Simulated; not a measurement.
All-electron atom: Pa84+ in [He] 2s2 2p3. All-electron calculation, scalar-relativistic Kohn-Sham, PBE, spin-polarised, spherical densities, finite nucleus; open shells are filled with parallel spins first (spin-orbit coupling, left out, can overturn this in heavy ions); Fermi nuclear charge, rms radius 5.6995 fm. Program: a radial shooting solver on a logarithmic mesh with Libxc functionals.

Radial electron density D(r) = 4 pi r^2 rho(r):

| r (bohr) | D(r) (e/bohr) | spin D(r) |
|---|---|---|
| 0.001277 | 27.70 | 0.00585 |
| 0.001406 | 31.24 | 0.00899 |
| 0.001535 | 34.80 | 0.0130 |
| 0.00169 | 39.06 | 0.0189 |
| 0.001845 | 43.29 | 0.0264 |
| 0.002031 | 48.29 | 0.0375 |
| 0.002236 | 53.68 | 0.0528 |
| 0.002442 | 58.94 | 0.0717 |
| 0.002688 | 65.01 | 0.0994 |
| 0.002958 | 71.36 | 0.137 |
| 0.00323 | 77.38 | 0.183 |
| 0.003556 | 84.08 | 0.250 |
| 0.003914 | 90.80 | 0.340 |
| 0.004274 | 96.85 | 0.449 |
| 0.004705 | 103.2 | 0.606 |
| 0.005179 | 109.1 | 0.814 |
| 0.005656 | 113.8 | 1.06 |
| 0.006225 | 118.2 | 1.42 |
| 0.006853 | 121.5 | 1.88 |
| 0.007483 | 123.4 | 2.42 |
| 0.008237 | 124.0 | 3.17 |
| 0.009067 | 123.0 | 4.13 |
| 0.009901 | 120.8 | 5.24 |
| 0.0109 | 116.8 | 6.74 |
| 0.0119 | 111.9 | 8.42 |
| 0.0131 | 105.6 | 10.7 |
| 0.01442 | 98.63 | 13.3 |
| 0.01575 | 92.13 | 16.2 |
| 0.01733 | 85.50 | 19.9 |
| 0.01908 | 79.96 | 24.0 |
| 0.02083 | 76.34 | 28.1 |
| 0.02293 | 74.35 | 33.0 |
| 0.02525 | 74.57 | 37.9 |
| 0.02757 | 76.59 | 42.4 |
| 0.03035 | 80.34 | 46.8 |
| 0.0334 | 84.90 | 50.5 |
| 0.03648 | 88.88 | 52.9 |
| 0.04015 | 91.95 | 54.0 |
| 0.0442 | 92.63 | 53.5 |
| 0.04826 | 90.49 | 51.3 |
| 0.05312 | 84.85 | 47.3 |
| 0.05848 | 75.96 | 41.7 |
| 0.06386 | 65.62 | 35.7 |
| 0.07029 | 53.00 | 28.6 |
| 0.07676 | 41.30 | 22.3 |
| 0.08449 | 29.51 | 16.0 |
| 0.093 | 19.61 | 10.7 |
| 0.1016 | 12.58 | 6.92 |
| 0.1118 | 7.141 | 3.99 |
| 0.1231 | 3.689 | 2.10 |
| 0.1344 | 1.840 | 1.07 |
| 0.1479 | 0.7741 | 0.460 |
| 0.1628 | 0.2881 | 0.176 |
| 0.1778 | 0.1035 | 0.0650 |
| 0.1957 | 0.02945 | 0.0191 |

D(r) has 2 maxima, at r = 0.00817, 0.0431 bohr, and minima at 0.0239 bohr, inside which lie 2.15 electrons.

The calculation behind this took 0.08 s of wall time on one thread (processor not recorded).
